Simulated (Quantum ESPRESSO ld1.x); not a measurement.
Results of a calculation; reference values are marked as such.
Cr6+, 18 electrons, occupied as [Ar] (the NIST ground configuration). Code: ld1.x of Quantum ESPRESSO 7.5. Model: Dirac Kohn-Sham, revPBE, spin-unpolarised, spherical densities, point nucleus.

Radial electron density D(r) = 4 pi r^2 rho(r):

```
   r/bohr * D(r) (the largest magnitude, 31.2, reaches the edge; | marks zero)
 0.002339 |*
  0.00295 | *
  0.00372 |  *
 0.004691 |   *
 0.005869 |     *
 0.007402 |       *
 0.009334 |           *
  0.01168 |                *
  0.01473 |                      *
  0.01857 |                             *
  0.02342 |                                     *
   0.0293 |                                            *
  0.03696 |                                                 *
   0.0466 |                                                  *
  0.05877 |                                               *
  0.07353 |                                          *
  0.09273 |                                      *
   0.1169 |                                        *
   0.1475 |                                               *
   0.1845 |                                                      *
   0.2327 |                                                     *
   0.2934 |                                        *
   0.3671 |                        *
    0.463 |               *
   0.5839 |                 *
   0.7363 |                   *
   0.9212 |                *
    1.162 |        *
    1.465 |  *
    1.848 |*
    2.312 *
    2.915 *
```

D(r) has 3 maxima, at r = 0.0441, 0.201, 0.742 bohr, and minima at 0.0973, 0.498 bohr, inside which lie 2.12, 10.36 electrons.

The calculation behind this took 0.95 s on one thread (processor not recorded).
